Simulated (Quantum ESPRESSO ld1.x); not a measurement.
Task: Coherent X-ray form factor from a spherical all-electron density. Calculated with ld1.x of Quantum ESPRESSO 7.5: Dirac Kohn-Sham, PW91, spin-unpolarised, spherical densities, point nucleus.

sin(theta)/lambda (1/angstrom),f0 (electrons)
0.05,74.830
0.1,74.324
0.15,73.496
0.2,72.366
0.25,70.963
0.3,69.321
0.4,65.474
0.5,61.146
0.6,56.647
0.8,48.088
1,40.949
1.25,34.140
1.5,28.974
2,21.389

The species is in the configuration that NIST lists as its ground one. Which atom or ion scatters so?

Result: The lawrencium ion Lr28+, [Xe] 4f14 5d7. Extrapolating in s^2 from the first two rows gives f0(0) = 75.0, near the electron count 75; among species with that count, the fall with angle is slower the higher Z, and the table is that of Z = 103; from so few rows the species is fixed only to a neighbour or two.

Run time: the run behind this took 1.9 s on one thread (processor not recorded).
